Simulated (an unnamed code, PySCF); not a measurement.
Gas-phase reaction 4 R1 + R2 → 2 P1 + P2 + P3 + P4, each structure at its B3LYP-D3(BJ)/def2-TZVP stationary point, reached from a drawn start (curvature not checked).
P1: CH4 (SMILES C), charge 0, multiplicity 1.
R1: H2 (SMILES [H][H]), charge 0, multiplicity 1.
P2: HCl (SMILES Cl), charge 0, multiplicity 1.
P3, HF (SMILES F) (charge 0, multiplicity 1, Z-matrix in Å and degrees):
```
F
H 1 0.9245
```
P4: SiH4 (SMILES [SiH4]), charge 0, multiplicity 1.
R2, C2H6ClFSi (SMILES C[Si](C)(F)Cl) (charge 0, multiplicity 1):
```xyz
11

Si     0.06422    -0.63304     0.05466
F      0.14959    -1.73958    -1.10381
C     -1.58895     0.19463    -0.04579
C      1.51599     0.50388    -0.11238
Cl     0.20391    -1.64897     1.84968
H     -1.69805     0.93247     0.75099
H     -1.70257     0.70472    -1.00494
H     -2.39343    -0.53547     0.05333
H      2.45208    -0.05286    -0.05058
H      1.51120     1.25211     0.68216
H      1.48600     1.02230    -1.07333
```

| level | reaction energy (kcal/mol) | minus MP2/CBS(cc-pV(T+d)Z, cc-pV(Q+d)Z) + ΔCCSD(T)/cc-pV(T+d)Z |
|---|---|---|
| SVWN5/def2-TZVPP | 39.61 | -0.86 |
| revPBE-D3(BJ)/def2-TZVPP | 40.74 | 0.27 |
| r2SCAN/def2-TZVPP | 43.33 | 2.86 |
| PBE0-D4/def2-TZVPP | 38.21 | -2.26 |
| BHLYP-D3(BJ)/def2-TZVPP | 37.54 | -2.93 |
| M06-2X/def2-TZVPP | 45.27 | 4.80 |
| wB97X-V/def2-TZVPP | 39.35 | -1.12 |
| B2PLYP/def2-TZVPP | 36.98 | -3.49 |
| B2PLYP-D4/def2-TZVPP | 39.64 | -0.83 |
| MP2/cc-pV(D+d)Z | 31.93 | -8.54 |
| SCS-MP2/cc-pV(Q+d)Z | 40.90 | 0.43 |
| CCSD/cc-pV(D+d)Z | 23.02 | -17.45 |
| CCSD(T)/cc-pV(T+d)Z | 37.86 | -2.60 |
| MP2/CBS(cc-pV(T+d)Z, cc-pV(Q+d)Z) + ΔCCSD(T)/cc-pV(T+d)Z | 40.47 | 0.00 |

 The comparison column counts from a level with limits of its own.

P less R. No zero-point or thermal terms.

Frozen-core correlation throughout. CBS(a, b) extrapolates the correlation energy as X⁻³ and adds the Hartree–Fock energy of set b.

The values were computed with the unnamed code; PySCF for M06-2X and the D3/D4 terms. Each number belongs to the level named beside it.
